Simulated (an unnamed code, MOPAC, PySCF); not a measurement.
Noncovalent pair: CH2O (SMILES C=O) (first 4 atoms) with GeH4 (SMILES [GeH4]); geometry from B3LYP-D3(BJ)/def2-TZVP, rigid monomers moved along the line of their centres of mass till O2···Ge5 is 2.94 Å.
(charge 0, multiplicity 1):
```xyz
9

C      0.3917    -0.2763    -0.1906
O      0.8273     0.5195     0.5945
H     -0.2521    -1.1179     0.1281
H      0.6116    -0.2092    -1.2728
Ge    -0.0775    -0.1760     3.3024
H     -0.6438    -1.1509     2.2564
H     -0.5641     1.2477     3.0095
H      1.4543    -0.2361     3.2989
H     -0.5951    -0.6106     4.6869
```

Counterpoise-corrected where a basis set is named; no monomer relaxation.

The state reached by AM1 isn't checked.

Programs: the unnamed code with Gaussian orbitals; MOPAC for AM1 (differences of heats of formation); PySCF for the dispersion terms. Each number belongs to the level named beside it.

One of these levels gives -4.8 kJ/mol for the interaction energy. Which one is it?
A) r2SCAN/def2-TZVPPD
B) AM1
C) PBE-D3(BJ)/def2-TZVPPD
D) HF/aug-cc-pVTZ

C, PBE-D3(BJ)/def2-TZVPPD. The others give 6.8 (AM1), 8.4 (HF/aug-cc-pVTZ), -3.0 (r2SCAN/def2-TZVPPD)
